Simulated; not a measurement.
Results of a calculation; reference values are marked as such.
All-electron atom: the actinium ion Ac28+ in [Kr] 4d10 4f14 5s1 (the NIST ground configuration). Code: a radial shooting solver on a logarithmic mesh with Libxc functionals. Model: non-relativistic Kohn-Sham, TPSS, spin-polarised, spherical densities, point nucleus; open shells are filled with parallel spins first (spin-orbit coupling, left out, can overturn this in heavy ions); meta-GGA in the generalised Kohn-Sham scheme; relativity is left out, which matters for an element this heavy.

Radial electron density D(r) = 4 pi r^2 rho(r):

| r (bohr) | D(r) (e/bohr) | spin D(r) |
|---|---|---|
| 0.001237 | 7.839 | 0.00769 |
| 0.001611 | 12.44 | 0.0122 |
| 0.002097 | 19.34 | 0.0188 |
| 0.002731 | 29.30 | 0.0283 |
| 0.003556 | 42.92 | 0.0409 |
| 0.004593 | 59.61 | 0.0554 |
| 0.005981 | 79.17 | 0.0702 |
| 0.007788 | 98.02 | 0.0794 |
| 0.01014 | 111.4 | 0.0752 |
| 0.01321 | 115.1 | 0.0519 |
| 0.01706 | 110.4 | 0.0174 |
| 0.02221 | 106.2 | -0.000383 |
| 0.02892 | 116.1 | 0.0442 |
| 0.03766 | 142.0 | 0.150 |
| 0.04865 | 162.4 | 0.205 |
| 0.06335 | 156.1 | 0.0951 |
| 0.08249 | 138.5 | -0.00628 |
| 0.1074 | 146.0 | 0.225 |
| 0.1399 | 156.1 | 0.389 |
| 0.1807 | 125.9 | 0.0338 |
| 0.2352 | 98.83 | 0.222 |
| 0.3063 | 109.5 | 0.790 |
| 0.3989 | 92.21 | 0.102 |
| 0.5194 | 41.94 | 0.620 |
| 0.6709 | 11.57 | 2.19 |
| 0.8736 | 2.351 | 1.45 |
| 1.138 | 0.2961 | 0.264 |
| 1.481 | 0.01181 | 0.0115 |

D(r) has 4 maxima, at r = 0.0127, 0.0523, 0.133, 0.321 bohr, and minima at 0.0219, 0.0879, 0.239 bohr, inside which lie 1.92, 11.44, 31.29 electrons.

Timing: the calculation behind this took 0.21 s of wall time on one thread (processor not recorded).
